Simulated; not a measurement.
The numbers below are computed, except where a source is named.
Excited configurations of neutral americium: one electron is placed in a higher orbital outside [Rn] 5f7 7s1. The ground configuration is [Rn] 5f7 7s2. Level of theory: scalar-relativistic Kohn-Sham, LDA (Slater exchange, Perdew-Wang correlation), spin-polarised, spherical densities, point nucleus; open shells are filled with parallel spins first (spin-orbit coupling, left out, can overturn this in heavy ions) (a radial shooting solver on a logarithmic mesh with Libxc functionals). Excitation = E - E(ground); binding = E(ion) - E, where the ion is the core of charge +1; n* = 1/sqrt(2 binding) in atomic units, and the quantum defect is n - n*.

| outer orbital | excitation (eV) | binding (eV) | n* | quantum defect |
|---|---|---|---|---|
| 6d | 1.805 | 4.322 | 1.774 | 4.226 |
| 6f | 5.173 | 0.954 | 3.777 | 2.223 |
| 7p | 2.437 | 3.690 | 1.920 | 5.080 |
| 7d | 4.610 | 1.517 | 2.995 | 4.005 |
| 7f | 5.463 | 0.664 | 4.527 | 2.473 |

The Delta-SCF ionisation energy is 6.127 eV (NIST Atomic Spectra Database: 5.974 eV, measured). Self-interaction in the functional shifts the binding energies and quantum defects, so they are the method's values and not measured ones. Open shells are spherical and high-spin; term and fine-structure splittings are not resolved. Spin-orbit splitting is averaged out at the scalar-relativistic level.

Run times: 7 timed runs behind this took 0.39 to 0.44 s of wall time each (median 0.42 s), on one thread (processor not recorded).
